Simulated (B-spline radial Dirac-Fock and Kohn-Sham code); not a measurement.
## Dipole and non-dipole photoemission parameters of Og 4f7/2

System: neutral oganesson, [Rn] 5f14 6d10 7s2 7p6 (predicted ground configuration); threshold 1286.1 eV (orbital energy of the model). Method: Dirac-Hartree-Slater photoionisation with a Latter tail; cross sections with all multipoles, angular parameters from the dipole term and its interference with E2. Computed with a radial atomic solver.

The run's input, task.json:

```json
{"items": [{
  "Z": 118,
  "q": 0,
  "cfg": [[1, 0, 2], [2, 0, 2], [2, 1, 6], [3, 0, 2], [3, 1, 6], [3, 2, 10], [4, 0, 2], [4, 1, 6], [4, 2, 10], [4, 3, 14], [5, 0, 2], [5, 1, 6], [5, 2, 10], [5, 3, 14], [6, 0, 2], [6, 1, 6], [6, 2, 10], [7, 0, 2], [7, 1, 6]],
  "A": 295,
  "rrms": 6.1352,
  "do": "xps",
  "hv": [59.7, 60, 82.7, 95.4, 97.3, 110.0, 159.0, 168.0, 174.0, 243.0, 262.0, 300, 409.0, 469.0, 531.0, 678.0, 800, 872.0, 1000, 1253.6, 1486.9, 2050.0, 2400.0, 3000.0, 3860.0, 4240.0, 4380.0, 4700.0, 8047.8, 15000]
}]}
```

Command: `python xray2_run.py task.json out`

```
hν (eV)  σ (kb)      β       γ       δ
 1486.9    1310  0.427  -0.039  -0.011
   2050     587  0.643  -0.148  -0.008
   2400     388  0.797  -0.140   0.017
   3000     207  0.948  -0.042   0.053
   3860    96.8  1.040   0.162   0.092
   4240       ?      ?       ?       ?
   4380    65.0  1.064   0.291   0.112
   4700    51.9  1.072   0.370   0.123
 8047.8    8.24  1.034   1.070   0.226
  15000   0.796  0.870   1.942   0.418
```

Q: Give the values at 4240 eV.

A: σ = 72.1 kb, β = 1.059, γ = 0.257, δ = 0.107.
